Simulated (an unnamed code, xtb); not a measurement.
System: ZrI2 (charge 0, triplet). The spin state was set by rule; other spins were not relaxed. SMILES: [I][Zr][I]

Atoms: Zr1, I2, I3. Bonds: Zr1-I2, Zr1-I3.

Optimised bond lengths (Å) and angles (degrees) at several levels: GFN-FF with xtb; GFN1-xTB with xtb; GFN2-xTB with xtb; B3LYP-D3(BJ)/def2-TZVP with the unnamed code. Only the GFN2-xTB structure was confirmed as a minimum by frequencies. The B3LYP run started from that linear structure, and the GFN-FF and GFN1-xTB runs from the B3LYP one made exactly linear. Their 180.0° angles are therefore inherited from the start, and these three structures may be saddle points with respect to bending.

```tsv
coordinate	GFN-FF	GFN1-xTB	GFN2-xTB	B3LYP-D3(BJ)/def2-TZVP
Zr1-I2	2.571	2.751	2.766	2.740
I2-Zr1-I3	180.0	180.0	180.0	180.0
```
